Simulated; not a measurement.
Reactions of C₂H₆AlFO (`CC[O][AlH][F]`).

Calculated with an electronic-structure code (gas phase, PBE0-D4/def2-TZVP geometries, no zero-point term in ΔE). CCSD(T)/CBS is the MP2 limit (def2-TZVPP, def2-QZVPP) plus CCSD(T) − MP2 in def2-TZVPP, frozen cores. This one scheme is used for every species, atoms too. For atomizations the MP2-based limit and the directly extrapolated one differ by several kJ/mol either way, and by 10 to 25 for some Ge, Se and Sn compounds, so smaller differences from it don't rank the levels. DFT in def2-TZVPP. No spin–orbit coupling; open shells (•) take unrestricted orbitals. Spin–orbit coupling would lower the free atoms: a little for Al, C, F, O. For Br outer-core shells are correlated without core-valence functions, so the limit isn't a true one: a few kJ/mol of doubt a bond, and 10 to 20 or more in all where bonds break to atoms. Scalar relativity is left out up to krypton. One conformer a species, not always the lowest.

```
                                                      reaction  ωB97M-V (kJ/mol)  CCSD/CBS(def2) (kJ/mol)  ωB97X-V (kJ/mol)
                 `CC[O][AlH][F]` → Al• + 2 C• + F• + 6 H• + O•              4253                     4206              4251
   `CC[O][AlH][F]` + `BC(=C)Br` → `C=C(Br)BC` + `C[O][AlH][F]`               -50                      -46               -47
                      `CC[O][AlH][F]` → `[F][AlH]`• + `CC[O]`•               499                      504               492
               `CC[O][AlH][F]` + H–F → `[F][AlH][F]` + ethanol               -52                      -51               -52
            `CC[O][AlH][F]` + CH₃SH → `C[S][AlH][F]` + ethanol                29                       30                29
                  `CC[O][AlH][F]` → `[F][AlH2]` + acetaldehyde               218                      224               219
`CC[O][AlH][F]` + `NC[SiH3]` → `[F][AlH][NH]C[SiH3]` + ethanol                40                       42                41
                      `CC[O][AlH][F]` → `[CH3][Al]([F])[CH2]O`               121                      130               127
          `CC[O][AlH][F]` → `C[O][AlH][F]` + `[CH2]` (triplet)               447                      434               455
 `CC[O][AlH][F]` + `C[SiH3]` → `[F][AlH][CH2][SiH3]` + ethanol               122                      125               123
```

Q: Give the CCSD(T)/CBS values in the same order. (Best estimate.)

A: Computed: 4260, -47, 512, -50, 27, 222, 40, 127, 445, 123 kJ/mol.

Largest T1 diagnostic: 0.018, for Al•.

Wall-clock times of runs on species here (2 to 12 atoms): PBE0-D4/def2-TZVPP single point (19 runs), 0.15 to 12 s each on 2 to 4 threads; wB97X-V/def2-TZVPP single point (19 runs), 0.4 to 26 s each on 2 to 4 threads; CCSD(T)/def2-QZVPP single point (7 runs), 0.75 to 14 s each on 2 to 4 threads, plus one NVIDIA H100 GPU for 2 of the runs; PBE0-D4/def2-TZVP relaxation (19 runs), 0.76 s to 2.2 min each on 2 to 4 threads; MP2/def2-QZVPP single point (10 runs), 14 to 39 s each on 2 to 4 threads; PBE0-D4/def2-TZVP vibrational analysis (18 runs), 1.2 s to 2.7 min each on 2 to 4 threads. They ran on various AMD EPYC, Arm Neoverse and Intel Xeon processors (where recorded). Some hosts and some GPUs were shared, so the times are rough. The program was a development build.
